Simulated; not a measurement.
Species: H4N2Si, SMILES `N[Si]N` (charge 0, multiplicity 3).

Task: Give a relaxed geometry from PBE0-D3(BJ)/def2-TZVP.

Result: This is not unique; one that fits is the end point of this relaxation (other conformers can exist; outside a Z-matrix the atoms follow the SMILES, hydrogens last).
Z-matrix (Å, degrees):
```
Si
N 1 1.7249
H 2 1.0080 1 120.19
H 2 1.0080 3 111.49 1 148.70
N 1 1.7249 2 121.25 3 -106.99
H 5 1.0080 1 120.19 2 -107.00
H 5 1.0080 6 111.49 1 148.69
```
